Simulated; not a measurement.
Neutral fermium, 100 electrons, occupied as [Xe] 4f14 5d10 5f12 6p6 7s2 6d2 (not the ground configuration). Calculated with a radial shooting solver on a logarithmic mesh with Libxc functionals: Dirac Kohn-Sham, RPBE, spin-unpolarised, spherical densities, finite nucleus; open shells are shared between the two j in proportion to 2j + 1; Fermi nuclear charge, rms radius 5.89 fm (estimated from 0.836 A^(1/3) + 0.57 fm).

Unscreened Slater integrals over Kohn-Sham orbitals (hartree). Large and small components are both included.

integral            value
F0(6d5/2,6d5/2)   0.31055
F2(6d5/2,6d5/2)   0.15474
F4(6d5/2,6d5/2)  0.099821
F0(6d5/2,6d3/2)   0.32469
F2(6d5/2,6d3/2)   0.16214
G2(6d5/2,6d3/2)   0.16151
G4(6d5/2,6d3/2)   0.10455
F0(6d5/2,7s1/2)   0.27793
G2(6d5/2,7s1/2)   0.11588
F0(6d5/2,5f7/2)   0.40573
F2(6d5/2,5f7/2)   0.11109
F4(6d5/2,5f7/2)  0.055159
G1(6d5/2,5f7/2)  0.055561
G3(6d5/2,5f7/2)  0.041940
G5(6d5/2,5f7/2)  0.031644
F0(6d3/2,6d3/2)   0.34078
F2(6d3/2,6d3/2)   0.17193
F0(6d3/2,7s1/2)   0.28705
G2(6d3/2,7s1/2)   0.10945
F0(6d3/2,5f7/2)   0.43823
F2(6d3/2,5f7/2)   0.13026
G3(6d3/2,5f7/2)  0.052817
G5(6d3/2,5f7/2)  0.039654
F0(7s1/2,7s1/2)   0.25920
F0(7s1/2,5f7/2)   0.33145
G3(7s1/2,5f7/2)  0.016462
F0(5f7/2,5f7/2)   0.84406
F2(5f7/2,5f7/2)   0.41749
F4(5f7/2,5f7/2)   0.27234
F6(5f7/2,5f7/2)   0.19991

Timing: the calculation behind this needed 0.17 s of wall time on one thread (processor not recorded).
